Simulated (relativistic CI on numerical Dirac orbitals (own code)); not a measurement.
# Slater and spin-orbit integrals, Db LXXXII

These numbers are calculated, not measured: Dirac-Coulomb-Breit CI, orbitals from a KLI potential per configuration, model QED, unscaled Slater integrals (own radial code, finite nucleus).

Slater integrals F^k, G^k are unscaled and averaged over j, outside the closed core [Ne]; ζ comes from projecting the Hamiltonian with its Breit term on Σ l·s of the shell.

- 3s2 3p6 3d6: F^2(3d,3d) = 919550, F^4(3d,3d) = 593740, ζ(3d) = 1.18e+06 cm⁻¹; <r>(3d) = 0.1109, <r^2>(3d) = 0.01424 (bohr units).
- 3s2 3p5 3d7: ζ(3p) = 1.0445e+07, F^2(3d,3d) = 918900, F^4(3d,3d) = 593300, F^2(3p,3d) = 804950, G^1(3p,3d) = 860290, G^3(3p,3d) = 570450, ζ(3d) = 1.1746e+06 cm⁻¹; <r>(3p) = 0.1202, <r^2>(3p) = 0.01695, <r>(3d) = 0.1109, <r^2>(3d) = 0.01426 (bohr units).
- 3s2 3p4 3d8: F^2(3p,3p) = 787060, ζ(3p) = 1.0445e+07, F^2(3d,3d) = 918220, F^4(3d,3d) = 592830, F^2(3p,3d) = 804660, G^1(3p,3d) = 860370, G^3(3p,3d) = 570380, ζ(3d) = 1.1693e+06 cm⁻¹; <r>(3p) = 0.1202, <r^2>(3p) = 0.01696, <r>(3d) = 0.111, <r^2>(3d) = 0.01428 (bohr units).

Task: Give the Racah parameters of the d shell in 3s2 3p6 3d6.

Result: B = F²/49 − 5F⁴/441 = 12035 cm⁻¹ and C = 35F⁴/441 = 47122 cm⁻¹.

Averages of the first 10 configurations, taken without configuration mixing, which lowers the lowest level and can move excited configurations by several eV; other configurations of the list can lie among them:

```
 Configuration  Parity  States  Average energy above the lowest level (eV)
   3s2 3p6 3d6    even     210                                       599.9
   3s2 3p5 3d7     odd     720                                      2018.2
   3s2 3p4 3d8    even     675                                      3449.7
    3s 3p6 3d7    even     240                                      3731.1
       3p6 3d8    even      45                                      6880.3
    3s 3p5 3d8     odd     540                                      5146.7
3s2 3p6 3d5 4s    even     504                                      4589.6
3s2 3p6 3d5 4p     odd    1512                                      5246.1
3s2 3p4 3d7 4s    even    3600                                      7412.4
3s2 3p6 3d5 4d    even    2520                                      5799.9
```

Cost: the run behind this took 1.5 s (wall time) on one thread (processor not recorded).
